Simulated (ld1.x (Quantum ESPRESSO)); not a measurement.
# How hard is this Nd (Z = 60) TM potential?

| Quantity | Value |
| --- | --- |
| Element | Nd |
| Generator | ld1.x (Quantum ESPRESSO) 7.5 |
| Type | norm-conserving Troullier–Martins (Kleinman–Bylander form) |
| Functional | PBE |
| Relativity | scalar-relativistic |
| Frozen core | [Kr] 4d10 |
| Valence charge | 14 |
| Reference configuration | 4f4 5s2 5p6 5d0 6s1.5 6p0 (charge +0.5) |
| Partial waves | 5p (bound): rc 3.00 bohr; 5d (bound, empty): rc 3.70 bohr; 4f (bound): rc 1.65 bohr; 5s (bound): rc 1.90 bohr |
| Local potential | the s channel |
| Core correction | Bessel-smoothed model core inside 1.50 bohr |

Occupied shells without a wave of their own: 6s. They enter only through the test configuration that unscreens the potential, and ld1.x also counts them in the model core charge.

The pseudo-atom Hamiltonian at the reference potential is diagonalised in spherical Bessel functions j_l(qr) that vanish at 20 bohr, with q² up to the cutoff. All-electron valence levels (Ry): 5p -1.8320, 6p -0.2320, 5d -0.3303, 4f -0.3349, 5s -3.1827, 6s -0.4245.

How do the lowest levels (Ry) of each channel move with the cutoff, and are there ghosts?

```json
{"cutoff (Ry)": "8", "p #1": "-1.7928", "p #2": "-0.2294", "p #3": "-0.0374", "d #1": "-0.3171", "d #2": "-0.0463", "f #1": "0.0082", "s #1": "-2.9581", "s #2": "-0.4129", "s #3": "-0.0906", "Σ f·Δε (mRy)": "2096.2"}
{"cutoff (Ry)": "15", "p #1": "-1.8318", "p #2": "-0.2336", "p #3": "-0.0387", "d #1": "-0.3303", "d #2": "-0.0483", "f #1": "0.0081", "s #1": "-3.1360", "s #2": "-0.4305", "s #3": "-0.0944", "Σ f·Δε (mRy)": "1479.3"}
{"cutoff (Ry)": "21", "p #1": "-1.8319", "p #2": "-0.2341", "p #3": "-0.0389", "d #1": "-0.3303", "d #2": "-0.0483", "f #1": "0.0080", "s #1": "-3.1681", "s #2": "-0.4373", "s #3": "-0.0961", "Σ f·Δε (mRy)": "1403.9"}
{"cutoff (Ry)": "30", "p #1": "-1.8320", "p #2": "-0.2345", "p #3": "-0.0391", "d #1": "-0.3303", "d #2": "-0.0483", "f #1": "0.0080", "s #1": "-3.1707", "s #2": "-0.4377", "s #3": "-0.0962", "Σ f·Δε (mRy)": "1397.4"}
{"cutoff (Ry)": "45", "p #1": "-1.8320", "p #2": "-0.2345", "p #3": "-0.0391", "d #1": "-0.3303", "d #2": "-0.0483", "f #1": "0.0080", "s #1": "-3.1816", "s #2": "-0.4386", "s #3": "-0.0964", "Σ f·Δε (mRy)": "1374.0"}
{"cutoff (Ry)": "60", "p #1": "-1.8320", "p #2": "-0.2346", "p #3": "-0.0391", "d #1": "-0.3303", "d #2": "-0.0483", "f #1": "0.0077", "s #1": "-3.1822", "s #2": "-0.4388", "s #3": "-0.0964", "Σ f·Δε (mRy)": "1371.7"}
{"cutoff (Ry)": "80", "p #1": "-1.8320", "p #2": "-0.2346", "p #3": "-0.0391", "d #1": "-0.3303", "d #2": "-0.0483", "f #1": "-0.0380", "s #1": "-3.1826", "s #2": "-0.4388", "s #3": "-0.0964", "Σ f·Δε (mRy)": "1187.6"}
{"cutoff (Ry)": "100", "p #1": "-1.8320", "p #2": "-0.2346", "p #3": "-0.0391", "d #1": "-0.3303", "d #2": "-0.0483", "f #1": "-0.2792", "s #1": "-3.1827", "s #2": "-0.4388", "s #3": "-0.0964", "Σ f·Δε (mRy)": "222.6"}
{"cutoff (Ry)": "140", "p #1": "-1.8320", "p #2": "-0.2346", "p #3": "-0.0391", "d #1": "-0.3303", "d #2": "-0.0483", "f #1": "-0.3338", "s #1": "-3.1827", "s #2": "-0.4388", "s #3": "-0.0964", "Σ f·Δε (mRy)": "4.3"}
{"cutoff (Ry)": "200", "p #1": "-1.8320", "p #2": "-0.2346", "p #3": "-0.0391", "d #1": "-0.3303", "d #2": "-0.0483", "f #1": "-0.3347", "s #1": "-3.1827", "s #2": "-0.4388", "s #3": "-0.0964", "Σ f·Δε (mRy)": "0.8"}
{"cutoff (Ry)": "260", "p #1": "-1.8320", "p #2": "-0.2346", "p #3": "-0.0391", "d #1": "-0.3303", "d #2": "-0.0483", "f #1": "-0.3349", "s #1": "-3.1827", "s #2": "-0.4388", "s #3": "-0.0964", "Σ f·Δε (mRy)": "0.0"}
{"cutoff (Ry)": "400", "p #1": "-1.8320", "p #2": "-0.2346", "p #3": "-0.0391", "d #1": "-0.3303", "d #2": "-0.0483", "f #1": "-0.3349", "s #1": "-3.1827", "s #2": "-0.4388", "s #3": "-0.0964", "Σ f·Δε (mRy)": "0.0"}
```

Result: no extra level below or beside the all-electron valence levels (p, d, f, s tested); 10 mRy is reached at 140 Ry and 1 mRy at 200 Ry.

ld1.x takes every shell without a wave as core, so the model core holds the 6s electrons as well and exchange and correlation see them twice. This cancels in the reference configuration, but the file is broken for other ones, and its errors say nothing about a proper core correction. 1 of 7 tests not solved or not reliable.

Timing: the run behind this needed 1.8 s on one thread (processor not recorded).
